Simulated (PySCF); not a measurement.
Isomers of C3H10O2Si3.

All values: PBE0/pcSseg-1 (PySCF) at GFN2-xTB geometries, gas phase, one conformer each.

(1) Rank by the highest Hirshfeld charge on any atom, highest value first.
A. `[O:1]=[CH:2][SiH2:3][C:4]([SiH3:5])([SiH3:6])[CH:7]=[O:8]` with O1–C2–Si3–C4 -118°, C2–Si3–C4–Si5 -68°, Si3–C4–C7–O8 120°
B. `[SiH3:1][O:2][C@@:3]1([SiH3:4])[CH:5]=[CH:6][O:7][SiH2:8]1` with Si1–O2–C3–Si4 -156°
C. `[CH:1]#[C:2][CH2:3][SiH2:4][O:5][SiH2:6][O:7][SiH3:8]` with C2–C3–Si4–O5 180°, C3–Si4–O5–Si6 -53°, Si4–O5–Si6–O7 -5°, O5–Si6–O7–Si8 2°
D. `[CH3:1][O:2][C:3]1=[CH:4][O:5][SiH2:6][SiH2:7][SiH2:8]1` with C1–O2–C3–C4 0°, C3–C4–O5–Si6 52°, C4–O5–Si6–Si7 -47°, O5–Si6–Si7–Si8 5°, Si6–Si7–Si8–C3 19°
E. `[O:1]=[CH:2][SiH2:3][O:4]/[C:5]([SiH3:6])=[CH:7]\[SiH3:8]` with O1–C2–Si3–O4 179°, C2–Si3–O4–C5 -179°, Si3–O4–C5–Si6 12°

(2) Rank by LUMO energy, highest first.
A. `[SiH3:1][O:2][C@@:3]1([SiH3:4])[CH:5]=[CH:6][O:7][SiH2:8]1` with Si1–O2–C3–Si4 -156°
B. `[CH2:1]=[C:2]1[CH2:3][SiH2:4][O:5][SiH2:6][Si@H:7]1[OH:8]` with Si6–Si7–O8–H 173°, C1–C2–C3–Si4 -104°, C2–C3–Si4–O5 -53°, C3–Si4–O5–Si6 6°, Si4–O5–Si6–Si7 15°
C. `[O:1]=[CH:2][SiH2:3][O:4]/[C:5]([SiH3:6])=[CH:7]\[SiH3:8]` with O1–C2–Si3–O4 179°, C2–Si3–O4–C5 -179°, Si3–O4–C5–Si6 12°
D. `[CH3:1][O:2][C:3]1=[CH:4][O:5][SiH2:6][SiH2:7][SiH2:8]1` with C1–O2–C3–C4 0°, C3–C4–O5–Si6 52°, C4–O5–Si6–Si7 -47°, O5–Si6–Si7–Si8 5°, Si6–Si7–Si8–C3 19°
E. `[CH:1]#[C:2][CH2:3][SiH2:4][O:5][SiH2:6][O:7][SiH3:8]` with C2–C3–Si4–O5 180°, C3–Si4–O5–Si6 -53°, Si4–O5–Si6–O7 -5°, O5–Si6–O7–Si8 2°
F. `[O:1]=[CH:2][SiH2:3][C:4]([SiH3:5])([SiH3:6])[CH:7]=[O:8]` with O1–C2–Si3–C4 -118°, C2–Si3–C4–Si5 -68°, Si3–C4–C7–O8 120°

(3) Rank by the lowest IAO charge on any atom, lowest value first.
A. `[O:1]=[CH:2][SiH2:3][C:4]([SiH3:5])([SiH3:6])[CH:7]=[O:8]` with O1–C2–Si3–C4 -118°, C2–Si3–C4–Si5 -68°, Si3–C4–C7–O8 120°
B. `[SiH3:1][O:2][C@@:3]1([SiH3:4])[CH:5]=[CH:6][O:7][SiH2:8]1` with Si1–O2–C3–Si4 -156°
C. `[O:1]=[CH:2][SiH2:3][O:4]/[C:5]([SiH3:6])=[CH:7]\[SiH3:8]` with O1–C2–Si3–O4 179°, C2–Si3–O4–C5 -179°, Si3–O4–C5–Si6 12°
D. `[CH:1]#[C:2][CH2:3][SiH2:4][O:5][SiH2:6][O:7][SiH3:8]` with C2–C3–Si4–O5 180°, C3–Si4–O5–Si6 -53°, Si4–O5–Si6–O7 -5°, O5–Si6–O7–Si8 2°

Answers

(1) C (+0.466 e), B (+0.415 e), E (+0.404 e), A (+0.336 e), D (+0.318 e).

(2) E (0.10 eV), A (-0.31 eV), D (-0.77 eV), B (-1.01 eV), C (-1.64 eV), F (-1.85 eV).

(3) D (-0.892 e), A (-0.794 e), B (-0.649 e), C (-0.591 e).

All values together:

| SMILES | μ (D) | HOMO (eV) | LUMO (eV) | lowest IAO charge (e) | highest IAO charge (e) | lowest Hirshfeld charge (e) | highest Hirshfeld charge (e) |
| --- | --- | --- | --- | --- | --- | --- | --- |
| COC1=CO[SiH2][SiH2][SiH2]1 | 1.00 | -6.19 | -0.77 | -0.604 (O) | +0.748 (Si) | -0.210 (O) | +0.318 (Si) |
| C=C1C[SiH2]O[SiH2][Si@H]1O | 2.34 | -7.23 | -1.01 | -0.887 (O) | +1.022 (Si) | -0.313 (O) | +0.405 (Si) |
| [SiH3]O[C@@]1([SiH3])C=CO[SiH2]1 | 0.50 | -6.75 | -0.31 | -0.649 (O) | +0.986 (Si) | -0.224 (O) | +0.415 (Si) |
| O=C[SiH2]C([SiH3])([SiH3])C=O | 0.44 | -7.22 | -1.85 | -0.794 (C) | +0.702 (Si) | -0.234 (C) | +0.336 (Si) |
| C#CC[SiH2]O[SiH2]O[SiH3] | 0.55 | -7.52 | 0.10 | -0.892 (O) | +1.225 (Si) | -0.305 (O) | +0.466 (Si) |
| O=C[SiH2]O/C([SiH3])=C\[SiH3] | 2.93 | -7.10 | -1.64 | -0.591 (O) | +0.957 (Si) | -0.210 (O) | +0.404 (Si) |

Conformers: `[CH3:1][O:2][C:3]1=[CH:4][O:5][SiH2:6][SiH2:7][SiH2:8]1` with C1–O2–C3–C4 0°, C3–C4–O5–Si6 52°, C4–O5–Si6–Si7 -47°, O5–Si6–Si7–Si8 5°, Si6–Si7–Si8–C3 19°; `[CH2:1]=[C:2]1[CH2:3][SiH2:4][O:5][SiH2:6][Si@H:7]1[OH:8]` with Si6–Si7–O8–H 173°, C1–C2–C3–Si4 -104°, C2–C3–Si4–O5 -53°, C3–Si4–O5–Si6 6°, Si4–O5–Si6–Si7 15°; `[SiH3:1][O:2][C@@:3]1([SiH3:4])[CH:5]=[CH:6][O:7][SiH2:8]1` with Si1–O2–C3–Si4 -156°; `[O:1]=[CH:2][SiH2:3][C:4]([SiH3:5])([SiH3:6])[CH:7]=[O:8]` with O1–C2–Si3–C4 -118°, C2–Si3–C4–Si5 -68°, Si3–C4–C7–O8 120°; `[CH:1]#[C:2][CH2:3][SiH2:4][O:5][SiH2:6][O:7][SiH3:8]` with C2–C3–Si4–O5 180°, C3–Si4–O5–Si6 -53°, Si4–O5–Si6–O7 -5°, O5–Si6–O7–Si8 2°; `[O:1]=[CH:2][SiH2:3][O:4]/[C:5]([SiH3:6])=[CH:7]\[SiH3:8]` with O1–C2–Si3–O4 179°, C2–Si3–O4–C5 -179°, Si3–O4–C5–Si6 12°.

Run times: 6 timed runs behind this (PBE0/pcSseg-1 NMR shielding; inputs of 18 atoms) needed 73 to 87 s of wall time each (median 74 s), on one thread of Arm Neoverse N1. The hosts were shared with other jobs, which can slow a run.
